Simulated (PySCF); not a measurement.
C₄H₁₀B, SMILES C(C)[B]CC (connectivity only; charge and spin as stated), charge +1, multiplicity 1.

The structure is a stationary point at PBE0-D3(BJ)/def2-SVP. The multiplicity is an assumed one; no other spin state was optimised. The isomer is the one that the SMILES or the coordinates give; other isomers of the formula were not compared. Other conformers were not sampled.

Vertical ionisation energy (IE) and electron affinity (EA) in eV. Rows of orbital energies are one-electron estimates. Where ΔSCF, EOM or ADC give a negative EA the extra electron is unbound and the value depends on the basis.

```
level                                            IE    EA
--------------------------------------------  -----  ----
−ε(HOMO), −ε(LUMO), r2SCAN/def2-TZVP (PySCF)    [?]   [?]
−ε(HOMO), −ε(LUMO), PBE/def2-TZVP (PySCF)     13.23  8.10
```

**Question.** What belongs in the gaps? (Estimate from the structure and the level; the computed values follow.)

**Answer.** 
- −ε(HOMO), −ε(LUMO), r2SCAN/def2-TZVP (PySCF), IE: 13.54
- −ε(HOMO), −ε(LUMO), r2SCAN/def2-TZVP (PySCF), EA: 7.77
